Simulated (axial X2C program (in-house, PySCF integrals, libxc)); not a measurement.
Spin–orbit effects down a group: molecules with Cl (ions), PBE0

Calculated with an in-house all-electron X2C program for linear molecules (integrals from PySCF), spin-free (one-electron X2C) or two-component (2c: spin–orbit coupling with atomic mean-field Coulomb and Gaunt terms, which also bring small scalar terms), in Dyall basis sets with cores contracted in-house; open shells are unrestricted.

Basis sets: Cl dyall-av3z, Cs dyall-cv3z, Fr dyall-cv3z, H dyall-v3z, K dyall-cv3z, Rb dyall-cv3z.

```
molecule   spin-free state  Re (Å)  ωe (cm⁻¹)  De (eV)  2c state  Re 2c (Å)  ωe 2c (cm⁻¹)  De 2c (eV)
    HCl⁺  M_S = 1/2, Λ = 1   1.324     2654.6     4.70   Ω = 3/2      1.324        2654.2        4.73
    KCl⁺  M_S = 1/2, Λ = 1   3.250       99.2     0.12   Ω = 3/2      3.250          99.3        0.15
   RbCl⁺  M_S = 1/2, Λ = 1   3.437       76.6     0.08   Ω = 3/2      3.437          76.7        0.12
   CsCl⁺  M_S = 1/2, Λ = 1   3.665       63.7     0.05   Ω = 3/2      3.663          63.9        0.09
   FrCl⁺  M_S = 1/2, Λ = 1   3.749       58.5     0.04   Ω = 3/2      3.740          59.0        0.08
```

**Question.** Work out the shifts from the spin-free to the two-component result.

**Answer.** 

| molecule | 2c state | ΔRe (Å) | Δωe (cm⁻¹) | ΔDe (eV) |
| --- | --- | --- | --- | --- |
| HCl⁺ | Ω = 3/2 | 0.000 | -0.4 | 0.03 |
| KCl⁺ | Ω = 3/2 | 0.000 | 0.1 | 0.03 |
| RbCl⁺ | Ω = 3/2 | 0.000 | 0.1 | 0.04 |
| CsCl⁺ | Ω = 3/2 | -0.002 | 0.2 | 0.04 |
| FrCl⁺ | Ω = 3/2 | -0.009 | 0.5 | 0.04 |

Shifts of one unit in the last digit are rounding.

Fragments in 2c: Cl+ + H, K+ + Cl, Rb+ + Cl, Cs+ + Cl, Fr+ + Cl. Each entry is the lowest single determinant of a limited PBE0 search at one distance. De goes to single-determinant-based atoms at the same level (for ions the charge split of lowest energy) and is withheld (n/a) where an atom does not fit its ground term or J level. Main or longest-lived isotopes. One determinant is a doubtful description, or other states lie close, for KCl⁺, RbCl⁺, CsCl⁺, FrCl⁺; these need not be ground states, and all values refer to the states named. Some light 2c atoms are not at their ground J level, so De misses part of their lowering (0.04 eV or less). The functionals have no current term, which raises determinants with orbital currents. Where the atoms have a lower orbital projection than the molecule, De at mean-field level may be about a tenth of an eV too small.

Run times: 10 timed runs behind this (inputs of 2 atoms) took 0.91 to 13 s of wall time each (median 3.4 s), on one thread of various AMD EPYC and Arm Neoverse processors (where recorded). Some hosts were shared with other jobs, which can slow a run.
